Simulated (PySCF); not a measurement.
Choosing a molecule for a target property.

Each SMILES stands for a single optimised conformer of the isolated species, non-relativistic unless stated. Electronic properties by PySCF.

The conformers computed, where there is a choice (atom-mapped SMILES and torsion angles):
- `[CH3:1][CH:2][C:3](=[C:4]=[O:5])[CH2:6][O:7][CH2:8][F:9]`: C1–C2–C3–C4 0°, C2–C3–C6–O7 -163°, C3–C6–O7–C8 -176°, C6–O7–C8–F9 -66°
- `[CH2:1][CH2:2][C:3](=[CH2:4])[S:5][C:6]([F:7])([F:8])[F:9]`: C1–C2–C3–C4 -84°, C2–C3–S5–C6 -64°, C3–S5–C6–F7 -44°
- `[CH3:1][CH2:2][CH:3][S@@:4]([CH3:5])=[O:6]`: C1–C2–C3–S4 -95°, C2–C3–S4–C5 -128°
- `[H]/[C:1]=[C:2](/[CH2:3][F:4])[CH2:5][O:6][C:7]([CH3:8])=[O:9]`: C1–C2–C3–F4 127°, C1–C2–C5–O6 89°, C2–C5–O6–C7 -84°, C5–O6–C7–C8 180°
- `[CH2:1]=[C:2]([CH3:3])[CH:4]=[C:5]=[C:6][CH2-:7]`: C1–C2–C4–C5 180°
- `[CH3:1]/[N:2]=[CH:3]\[CH:4][n:5]1[cH:6][cH:7][n:8][cH:9]1`: N2–C3–C4–N5 -179°, C3–C4–N5–C6 -2°

**Question.** Wanted: isotropic g value above 2.0027 (unrestricted B3LYP/pcH-1, mean-field spin–orbit) and smallest rotational constant above 0.9 GHz (GFN2-xTB), at GFN2-xTB geometries. Which candidate meets both?
A. `CC[CH][S@@](C)=O` [radical]
B. `[CH2]CC(=C)SC(F)(F)F` [radical]
C. `C=C(C)C=C=[C][CH2-]` [radical]
D. `n1cn([CH]/C=N\C)cc1` [radical]
E. `FCOCC([CH]C)=C=O` [radical]
F. `[H]/[C]=C(/CF)COC(C)=O` [radical]

**Answer.** C. Computed values:
```
                         species  isotropic g value  smallest rotational constant
      FCOCC([CH]C)=C=O [radical]            2.00127                     0.657 GHz
[H]/[C]=C(/CF)COC(C)=O [radical]            2.00219                     0.793 GHz
      CC[CH][S@@](C)=O [radical]            2.00252                     1.506 GHz
  [CH2]CC(=C)SC(F)(F)F [radical]            2.00267                     0.950 GHz
   C=C(C)C=C=[C][CH2-] [radical]            2.00282                     1.095 GHz
   n1cn([CH]/C=N\C)cc1 [radical]            2.00344                     0.714 GHz
```

Time and hardware: 6 timed runs behind this (inputs of 15 to 17 atoms) took 63 s to 2.6 min of wall time each (median 2.3 min), on one thread of Arm Neoverse N1 or Arm Neoverse V1. The hosts were shared with other jobs, which can slow a run.
